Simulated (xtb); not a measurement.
xtb input (GFN2-xTB) for CdCl2 in a triplet state (`--uhf 2`). This is an excited state, which bends on optimisation; the ground state of the molecule is a linear singlet:

```bash
xtb mol.xyz --gfn 2 --ohess tight --chrg 0 --uhf 2
```
mol.xyz:
```
3

Cd     0.03443291    -0.02116223    -0.02297586
Cl     1.66164851     0.41110817    -1.53484508
Cl    -1.60052060    -0.37065639     1.56736630
```

Output:

```
-----------------------------------------------------------
     |                   =====================                   |
     |                           x T B                           |
     |                   =====================                   |
     |                         S. Grimme                         |
     |          Mulliken Center for Theoretical Chemistry        |
     |                    University of Bonn                     |
      -----------------------------------------------------------

   xtb is free software: you can redistribute it and/or modify it under
   the terms of the GNU Lesser General Public License as published by
   the Free Software Foundation, either version 3 of the License, or
   (at your option) any later version.

   xtb is distributed in the hope that it will be useful,
   but WITHOUT ANY WARRANTY; without even the implied warranty of
   MERCHANTABILITY or FITNESS FOR A PARTICULAR PURPOSE.  See the
   GNU Lesser General Public License for more details.

   Cite this work as:
   * C. Bannwarth, E. Caldeweyher, S. Ehlert, A. Hansen, P. Pracht,
     J. Seibert, S. Spicher, S. Grimme, WIREs Comput. Mol. Sci., 2020, 11,
     e01493. DOI: 10.1002/wcms.1493

   for GFN2-xTB:
   * C. Bannwarth, S. Ehlert and S. Grimme., J. Chem. Theory Comput., 2019,
     15, 1652-1671. DOI: 10.1021/acs.jctc.8b01176
   for GFN1-xTB:
   * S. Grimme, C. Bannwarth, P. Shushkov, J. Chem. Theory Comput., 2017,
     13, 1989-2009. DOI: 10.1021/acs.jctc.7b00118
   for GFN0-xTB:
   * P. Pracht, E. Caldeweyher, S. Ehlert, S. Grimme, ChemRxiv, 2019, preprint.
     DOI: 10.26434/chemrxiv.8326202.v1
   for GFN-FF:
   * S. Spicher and S. Grimme, Angew. Chem. Int. Ed., 2020, 59, 15665-15673.
     DOI: 10.1002/anie.202004239

   for ALPB and GBSA implicit solvation:
   * S. Ehlert, M. Stahn, S. Spicher, S. Grimme, J. Chem. Theory Comput.,
     2021, 17, 4250-4261. DOI: 10.1021/acs.jctc.1c00471

   for ddCOSMO and CPCM-X implicit solvation:
   * M. Stahn, S. Ehlert, S. Grimme, J. Phys. Chem. A,
     2023, XX, XXXX-XXXX. DOI: 10.1021/acs.jpca.3c04382

   for DFT-D4:
   * E. Caldeweyher, C. Bannwarth and S. Grimme, J. Chem. Phys., 2017,
     147, 034112. DOI: 10.1063/1.4993215
   * E. Caldeweyher, S. Ehlert, A. Hansen, H. Neugebauer, S. Spicher,
     C. Bannwarth and S. Grimme, J. Chem. Phys., 2019, 150, 154122.
     DOI: 10.1063/1.5090222
   * E. Caldeweyher, J.-M. Mewes, S. Ehlert and S. Grimme, Phys. Chem. Chem. Phys.
     2020, 22, 8499-8512. DOI: 10.1039/D0CP00502A

   for sTDA-xTB:
   * S. Grimme and C. Bannwarth, J. Chem. Phys., 2016, 145, 054103.
     DOI: 10.1063/1.4959605

   in the mass-spec context:
   * V. Asgeirsson, C. Bauer and S. Grimme, Chem. Sci., 2017, 8, 4879.
[...]
     2  17 Cl   1.073 --     1 Cd   0.549     3 Cl   0.524
     3  17 Cl   1.074 --     1 Cd   0.549     2 Cl   0.524
 ---------------------------------------------------------------------------

Topologies differ in total number of bonds
Writing topology from bond orders to xtbtopo.mol

molecular dipole:
                 x           y           z       tot (Debye)
 q only:       -0.353      -1.122      -0.536
   full:       -0.426      -1.353      -0.646       3.962
molecular quadrupole (traceless):
                xx          xy          yy          xz          yz          zz
 q only:       -1.185       0.306       2.080       1.692       1.210      -0.895
  q+dip:       -1.624       0.487       2.844       2.241       1.695      -1.220
   full:       -0.727      -0.371       1.398       1.917       0.426      -0.671

           -------------------------------------------------
          |                Geometry Summary                 |
           -------------------------------------------------

      molecular mass/u    :      183.3174330
   center of mass at/Å    :       -0.1402430      -0.5403443      -0.2579579
  moments of inertia/u·Å² :        0.1265408E+03   0.2202455E+03   0.3467863E+03
rotational constants/cm⁻¹ :        0.1332190E+00   0.7654021E-01   0.4861102E-01

           -------------------------------------------------
          |               Frequency Printout                |
           -------------------------------------------------
 projected vibrational frequencies (cm⁻¹)
eigval :       -0.00    -0.00    -0.00    -0.00     0.00     0.00
eigval :      154.00   160.49   237.45
 reduced masses (amu)
   1: 42.43   2: 75.35   3: 91.16   4: 82.54   5: 50.93   6: 60.56   7: 46.31   8: 57.29
   9: 43.38
 IR intensities (km·mol⁻¹)
   1:  1.53   2:  0.07   3:  2.62   4:  0.17   5:  0.24   6:  0.25   7:  6.78   8: 11.30
   9:  8.07
 Raman intensities (Ä⁴*amu⁻¹)
   1:  0.00   2:  0.00   3:  0.00   4:  0.00   5:  0.00   6:  0.00   7:  0.00   8:  0.00
   9:  0.00
 output can be read by thermo (or use thermo option).
 writing <g98.out> molden fake output.
 recommended (thermochemical) frequency scaling factor: 1.0
           -------------------------------------------------
          |             Thermodynamic Functions             |
           -------------------------------------------------

c2v symmetry found (for desy threshold:  0.10E+00) used in thermo

          ...................................................
          :                      SETUP                      :
          :.................................................:
          :  # frequencies                           3      :
          :  # imaginary freq.                       0      :
          :  linear?                             false      :
          :  only rotor calc.                    false      :
          :  symmetry                              c2v      :
          :  rotational number                       2      :
          :  scaling factor                  1.0000000      :
          :  rotor cutoff                   50.0000000 cm⁻¹ :
          :  imag. cutoff                  -20.0000000 cm⁻¹ :
          :.................................................:

    mode    ω/cm⁻¹     T·S(HO)/kcal·mol⁻¹    T·S(FR)/kcal·mol⁻¹   T·S(vib)
   ------------------------------------------------------------------------
       1    154.00    -0.78182 ( 98.90%)    -0.72316 (  1.10%)    -0.78118
Note: The following floating-point exceptions are signalling: IEEE_UNDERFLOW_FLAG IEEE_DENORMAL
normal termination of xtb
       2    160.49    -0.75850 ( 99.07%)    -0.71094 (  0.93%)    -0.75806
       3    237.45    -0.54321 ( 99.80%)    -0.59494 (  0.20%)    -0.54331
   ------------------------------------------------------------------------

   temp. (K)  partition function   enthalpy   heat capacity  entropy
                                   cal/mol     cal/K/mol   cal/K/mol   J/K/mol
 298.15  VIB   5.19                 1108.250      5.553      6.985
         ROT  0.119E+06              888.752      2.981     26.201
         INT  0.616E+06             1997.002      8.534     33.187
         TR   0.240E+28             1481.254      4.968     41.506
         TOT                        3478.2560    13.5017    74.6922   312.5123

       T/K    H(0)-H(T)+PV         H(T)/Eh          T*S/Eh         G(T)/Eh
   ------------------------------------------------------------------------
    298.15    0.554295E-02    0.680035E-02    0.354887E-01   -0.286883E-01
   ------------------------------------------------------------------------

         :::::::::::::::::::::::::::::::::::::::::::::::::::::
         ::                  THERMODYNAMIC                  ::
         :::::::::::::::::::::::::::::::::::::::::::::::::::::
         :: total free energy          -9.696685798194 Eh   ::
         ::.................................................::
         :: total energy               -9.667997461228 Eh   ::
         :: zero point energy           0.001257395503 Eh   ::
         :: G(RRHO) w/o ZPVE           -0.029945732470 Eh   ::
         :: G(RRHO) contrib.           -0.028688336966 Eh   ::
         :::::::::::::::::::::::::::::::::::::::::::::::::::::

optimized geometry written to: xtbopt.xyz

           -------------------------------------------------
          | TOTAL ENERGY               -9.667997461228 Eh   |
          | TOTAL ENTHALPY             -9.661197112005 Eh   |
          | TOTAL FREE ENERGY          -9.696685798194 Eh   |
          | GRADIENT NORM               0.000033015236 Eh/α |
          | HOMO-LUMO GAP               7.318951662044 eV   |
           -------------------------------------------------

------------------------------------------------------------------------
------------------------------------------------------------------------
 total:
 SCF:
 ANC optimizer:
 analytical hessian:
```
